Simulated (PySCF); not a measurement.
An unknown is described by computed data only.

Elements present: C, H, O and Si. Monoisotopic mass: 118.0450 u.

- Triplet: lowest triplet excitation (Tamm–Dancoff): 4.14 eV [TDA B3LYP/def2-SVPD]
- Valence photoelectron: vertical ionisation energy: 8.30 eV [ΔSCF B3LYP/def2-SVPD]
- Polarisability: 86.5 au [B3LYP/def2-SVPD]
- UV, first state: lowest singlet excitation: 5.23 eV (237 nm, f = 0.005) [TDDFT B3LYP/def2-SVPD]
- 13C NMR: chemical shifts (computed TMS as zero) by class: 130.3 (1 C), 128.3 (1 C), 71.8 (1 C), 17.2 (1 C) ppm [GIAO KT2/pcSseg-1]
- UV, strongest line: among the 10 lowest singlet transitions: S3 at 6.15 eV (202 nm, f = 0.115) [TDDFT B3LYP/def2-SVPD]
- Dipole: 2.16 D [B3LYP/def2-SVPD]
- Rotational structure: rotational constants A, B, C: 3.247, 1.462, 1.056 GHz [PBE0-D3(BJ)/def2-SVP]
- 1H NMR: chemical shifts (computed TMS as zero) by class: 5.72 (1 H), 5.49 (1 H), 5.16 (3 H), 3.49 (2 H), 1.29 (3 H) ppm [GIAO KT2/pcSseg-1]

The electronic properties come from PySCF, for the isolated species, density fitting. Levels stand in brackets. Isolated species at its PBE0-D3(BJ)/def2-SVP geometry (one conformer only). NMR classes are plain means over equivalent atoms (diastereotopic ones count apart unless rotation or inversion swaps them), as if these changed places fast.

**Question.** Which formula fits the mass and the elements?

**Answer.** C4H10O2Si (calculated 118.0450). No other formula that holds each of these elements comes within 0.0003 u with a fitting electron parity and a possible valence count.

**Question.** What is the compound? Reason from the data.

**Answer.** Numbering: `[CH3:1][CH2:2][O:3]/[CH:4]=[CH:5]\[O:6][SiH3:7]`. Its formula, C4H10O2Si, gives 1 degree of unsaturation: 0 rings and 1 π bond in the structure found. 4 carbons fall into 4 classes; from least to most shielded: vinylic carbon bearing oxygen [C5] (130.3 ppm), vinylic carbon bearing oxygen [C4] (128.3 ppm), sp3 carbon bound to oxygen [C2] (71.8 ppm), methyl carbon [C1] (17.2 ppm). Hydrogen classes from least to most shielded: 1 H on a vinylic carbon bearing oxygen, C5 (5.72 ppm), 1 H on a vinylic carbon bearing oxygen, C4 (5.49 ppm), 3 H on an oxygen-bound silicon, Si7 (5.16 ppm), 2 H on an sp3 carbon bound to oxygen, C2 (3.49 ppm), 3 H on a methyl carbon, C1 (1.29 ppm). The first electron is taken from the HOMO, whose largest Löwdin shares are 0.27 on a vinylic carbon bearing oxygen, 0.24 on a vinylic carbon bearing oxygen, 0.19 on the silyl ether oxygen and 0.19 on the ether oxygen. The optimised geometry has point group C1 and is an asymmetric top. Structure: `CCO/C=C\O[SiH3]`. Computed isomers that give other values at the same levels: `C[Si](C)(C)OC=O` (rotational constant A: 2.933 GHz; this holds for the one conformer computed); `[H][Si](C)(C)OC(C)=O` (lowest singlet excitation: 5.73 eV (216 nm, f = 0.001)). The assignments are read from this structure; whether some other isomer fits the data as well wasn't checked.

The values belong to the conformer `[CH3:1][CH2:2][O:3]/[CH:4]=[CH:5]\[O:6][SiH3:7]`: C1–C2–O3–C4 176°, C2–O3–C4–C5 133°, C4–C5–O6–Si7 -2°.

Wall times with 17 atoms in the input: KT2/pcSseg-1 NMR shielding, 28 s; PBE0-D3(BJ)/def2-SVP geometry optimisation (2 runs), 86 s to 2.4 min each; TDDFT B3LYP/def2-SVPD (2 runs), 81 s to 7 min each. They ran on one thread of AMD EPYC or Arm Neoverse V2 (where recorded). The times give a sense of scale, and aren't a controlled comparison. Some hosts were shared with other jobs.
